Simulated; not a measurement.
The numbers below are computed, except where a source is named.
All-electron atom: Fm77+ in [Ar] 3d5. Code: a radial shooting solver on a logarithmic mesh with Libxc functionals. Model: non-relativistic Kohn-Sham, LDA (Slater exchange, Perdew-Wang correlation), spin-unpolarised, spherical densities, point nucleus; relativity is left out, which matters for an element this heavy. Some entries of the table are withheld. Estimate them.

orbital  occ.  eigenvalue (hartree)  <r^2> (bohr^2)
1s          2             -4611.723       0.0003052
2s          2                   (1)        0.004597
2p          6             -970.8083        0.003363
3s          2                   (2)         0.02520
3p          6             -386.1398             (3)
3d          5             -370.4440         0.01665

Answer. 
(1) 2s eigenvalue (hartree): -991.8013
(2) 3s eigenvalue (hartree): -395.3145
(3) 3p <r^2> (bohr^2): 0.02265

Time and hardware: the run behind this needed 0.05 s of wall time on one thread (processor not recorded).
